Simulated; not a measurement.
trans-PdMe2(CNMe)2 (C₆H₁₂N₂Pd) was relaxed with PBE-D4 (def2-SVP) in these states: neutral singlet, neutral triplet. The geometries follow in no particular order.

In the def2 sets Pd takes a core potential; there is no spin–orbit coupling.

A:

```
atom   x (Å)   y (Å)   z (Å)
 Pd1   0.015   0.008   0.001
  C2   1.034  -1.621  -0.955
  H3   0.307  -2.449  -1.100
  H4   1.877  -1.999  -0.342
  H5   1.432  -1.327  -1.947
  C6   0.590  -0.635   1.723
  N7   0.940  -1.031   2.783
  C8   1.353  -1.504   4.042
  H9   1.386  -2.613   4.050
 H10   0.655  -1.166   4.835
 H11   2.367  -1.123   4.282
 C12  -1.032   1.622   0.953
 H13  -2.078   1.295   1.139
 H14  -1.057   2.527   0.313
 H15  -0.574   1.897   1.923
 C16  -0.563   0.651  -1.722
 N17  -0.920   1.043  -2.781
 C18  -1.346   1.508  -4.039
 H19  -2.337   2.001  -3.958
 H20  -1.426   0.668  -4.760
 H21  -0.622   2.246  -4.441
```

B:

```xyz
21

Pd   -0.535   -0.116   -0.359
C     0.490    1.759    0.085
H    -0.085    2.563   -0.413
H     1.517    1.690   -0.319
H     0.496    1.890    1.183
C     0.425   -0.384   -2.047
N     1.242   -0.494   -2.907
C     2.177   -0.630   -3.946
H     1.939    0.060   -4.784
H     2.177   -1.668   -4.342
H     3.204   -0.398   -3.590
C     0.751   -1.490    0.747
H     0.320   -2.502    0.621
H     0.745   -1.181    1.808
H     1.766   -1.429    0.313
C    -1.800    0.084    1.125
N    -2.328    0.257    2.179
C    -2.986    0.456    3.404
H    -3.579   -0.441    3.682
H    -3.678    1.323    3.343
H    -2.257    0.653    4.219
```

Question: Judge from the bond lengths which geometry belongs to which state (an estimate).

Answer: A is the neutral singlet (Pd1–C2 2.146 Å, Pd1–C12 2.146 Å, Pd1–C6 1.927 Å); B is the neutral triplet (Pd1–C2 2.183 Å, Pd1–C12 2.183 Å, Pd1–C6 1.960 Å).

At PBE0-D4/def2-TZVP a singlet lies 1.72 eV below the neutral triplet. The name describes the singlet; other states may take another shape.

Timing: of two timed runs behind this (PBE-D4/def2-SVP relaxation; inputs of 21 atoms), the shorter took 6.5 s of wall time and the longer 41 s, on 4 threads of Intel Xeon 6975P-C. Launch command: `dft run in.yaml --threads 4 --pin off --events-out ev --progress --plain --max-ram 8704MiB`. The hosts were shared with other jobs. The program was a development build.
